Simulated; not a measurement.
Isoelectronic series with 7 electrons, all held in the configuration [He] 2s2 2p3, which need not be the ground one along the series. Method: scalar-relativistic Kohn-Sham, PBE, spin-polarised, spherical densities, point nucleus; open shells are filled with parallel spins first (spin-orbit coupling, left out, can overturn this in heavy ions); computed with a radial shooting solver on a logarithmic mesh with Libxc functionals. Total energies (hartree) and orbital eigenvalues (eV):

ion	E (hartree)	2p up	2s down	2s up
Te45+	-4321.29107	-7730.048	-8074.152	-8135.368
Cs48+	-4869.6314	-8763.887	-9179.240	-9244.587
Ce51+	-5455.0822	-9866.433	-10366.67	-10436.22
Pm54+	-6078.7610	-11038.62	-11639.60	-11713.45
Gd57+	-6741.9089	-12281.45	-13001.57	-13079.81
Ho60+	-7445.9063	-13595.99	-14456.56	-14539.29
Yb63+	-8192.2919	-14983.36	-16009.02	-16096.34
Ta66+	-8982.7857	-16444.75	-17663.95	-17755.99
Os69+	-9819.3167	-17981.45	-19427.04	-19523.91
Au72+	-10704.0568	-19594.77	-21304.71	-21406.55
Pb75+	-11639.4624	-21286.14	-23304.28	-23411.24
At78+	-12628.3270	-23057.06	-25434.15	-25546.39

Cost: 12 timed runs behind this needed 0.07 s of wall time each, on one thread (processor not recorded).
